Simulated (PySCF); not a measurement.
## Dipole moment and polarisability of BMe2(malonaldehydate)

BMe2(malonaldehydate), C5H9BO2.
Cartesian coordinates in Å at the PBE0-D3(BJ)/def2-SVP level; atoms count from 1:
```
atom  x, y, z in Å
B1     0.4085   -0.0191    0.5049
C2     0.4584   -0.0826    2.0946
H3    -0.5458   -0.1600    2.5434
H4     0.9387    0.8191    2.5071
H5     1.0437   -0.9511    2.4366
C6     1.7877    0.0208   -0.3035
H7     1.6490    0.0846   -1.3966
H8     2.3836   -0.8834   -0.0982
H9     2.3947    0.8879    0.0038
O10   -0.4283    1.2368    0.0903
C11   -1.2319    1.2160   -0.8861
C12   -1.6205    0.0553   -1.5534
C13   -1.2201   -1.1521   -0.9833
O14   -0.4164   -1.2442   -0.0109
H15   -1.6621    2.1905   -1.1663
H16   -2.3274    0.0856   -2.3799
H17   -1.6403   -2.1048   -1.3423
```

Level: CAM-B3LYP/def2-SVPD (PySCF), static field, nuclei fixed, core orbitals frozen in the response. The polarisability tensor in these axes (au):

```
x   78.60 -0.55 12.94
y   -0.55 82.56  0.16
z   12.94  0.16 80.24
```

Q: Give the principal values, the mean and the anisotropy Δα = √{½[(α1 − α2)² + (α2 − α3)² + (α1 − α3)²]}.

A: Principal values 66.44, 82.57 and 92.39 au; mean 80.47 au = 11.92 Å³ = 13.27 × 10⁻⁴⁰ C²·m²/J; Δα = 22.69 au (28 % of the mean).

Q: What is the dipole moment, and where does it point?

A: (-2.92, 0.10, -2.84) D, 4.08 D in size, pointing from the negative to the positive side. Measured along this direction, the outermost atoms are H5 and H4 at the negative end and H16 at the positive end.

Q: In TDDFT the mean static polarisability is Σ f/ω² over all singlet excitations (ω in hartree). How much of it do the 10 lowest give? Their energies (eV) and oscillator strengths: 3.97, 0.0483; 4.91, 0.0010; 5.85, 0.0821; 6.11, 0.0181; 6.59, 0.0022; 6.91, 0.0010; 7.45, 0.0184; 7.47, 0.0372; 7.49, 0.0194; 7.59, 0.0001.

A: They add up to 5.49 au, 6.8 % of the 80.47 au; the largest single term is 2.27 au, from the state at 3.97 eV. Terms in order: 2.27, 0.03, 1.77, 0.36, 0.04, 0.02, 0.25, 0.49, 0.26, 0.00 au. Higher excitations give the rest. The strengths listed sum to 0.228.

Q: Traceless (Buckingham) quadrupole moment about the centre of nuclear charge: eigenvalues?

A: -6.88, 2.40, 4.48 D·Å. The values depend on the origin, since the dipole doesn't vanish. The electronic extent ⟨r²⟩ about the same centre is 887 bohr², a root-mean-square distance of 2.03 Å for the 60 electrons.

Q: Find the Langevin capture rate constant for NH4+ (18.034 u) meeting this molecule (112.070 u), k = 2.342 × 10⁻⁹ cm³/s × √(α in Å³ / reduced mass in u).

A: The reduced mass is 15.53 u, so k = 2.05 × 10⁻⁹ cm³/s. The formula leaves out the permanent dipole, which adds to the capture rate.

Q: Give the principal axes and the span of the nuclei along them.

A: Largest value along (0.68, -0.03, 0.73), where the nuclei span 5.84 Å; middle along (-0.01, 1.00, 0.04), 4.30 Å; least along (0.73, 0.03, -0.68), 4.30 Å. 

The structure is a single PBE0-D3(BJ)/def2-SVP conformer in the gas phase; no vibrational or solvent corrections.

These values come from a run that also computed excited states and ΔSCF ions. The run took 1.9 min wall (with the writing of density and orbital grids) on Intel Xeon 6975P-C, one thread, shared host with 192 logical CPUs at a one-minute load of 128, and the process peaked at 1.3 GiB of memory.
